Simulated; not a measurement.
`B[O][GeH2][F]` + `CCN` → `BNCC` + `[OH][GeH2][F]`  (ligand exchange at a B–O bond)

Isolated molecules relaxed with PBE0-D4/def2-TZVP; ΔE leaves out vibrations. CCSD(T)/CBS adds triple-zeta CCSD(T) − MP2 to the extrapolated MP2 energy (def2 sets, frozen cores). DFT in def2-TZVPP. B3LYP here is the variant with VWN-RPA as its local correlation; programs differ in this. For Ge outer-core shells are correlated without core-valence functions, which leaves a few kJ/mol of doubt a bond. Scalar relativity is left out up to krypton. Each species was taken in one conformer, which may not be the lowest.

Question: Is it downhill or uphill in electronic energy at CCSD(T)/CBS, and by how much? (Best estimate.)

Answer: The calculation gave: Downhill: ΔE = -0.20 eV.

Question: What do these levels give: B3LYP-D4, r2SCAN, CAM-B3LYP, HF/def2-SVP, MP2/def2-SVP, CCSD/def2-TZVPP? (An estimate is asked.)

Answer: The calculation gave: B3LYP-D4 -0.21, r2SCAN -0.22, CAM-B3LYP -0.21, HF/def2-SVP -0.06, MP2/def2-SVP -0.19, CCSD/def2-TZVPP -0.17 eV.

Question: What do rigid-rotor, harmonic-oscillator terms from PBE0-D4/def2-TZVP frequencies (298.15 K, 1 bar) make of the CCSD(T)/CBS value? (Best estimate.)

Answer: Computed: ΔZPE = +0.01 eV, ΔH = -0.20 eV, ΔS = -8 J/(mol·K), ΔG = -0.18 eV. Modes under 50 cm⁻¹ make the entropy rough.

Largest T1 diagnostic among the species: 0.013.

Leaving LDA and LC-ωPBE aside and taking each functional with its dispersion term where it has one, the values, not all of them listed here, spread over 0.11 eV, from PBE-D4 to BHLYP-D4. LDA lies −0.08 eV from PBE without D4. From BLYP to BHLYP (50 % exact exchange), in def2-TZVPP and without D4, ΔE moves by +0.05 eV.

Wall-clock times of runs on species here (6 to 12 atoms): PBE-D4/def2-TZVPP single point (4 runs), 1.2 to 3.3 s each; BHLYP-D4/def2-TZVPP single point (4 runs), 1.1 to 3.5 s each; CCSD(T)/def2-SVP single point (4 runs), 1.2 to 6.5 s each; PBE0-D4/def2-TZVP vibrational analysis (4 runs), 44 s to 2.9 min each. They ran on 2 threads of AMD EPYC 7R13 or Arm Neoverse V1 (where recorded). Some hosts were shared with other jobs. The program was a development build.
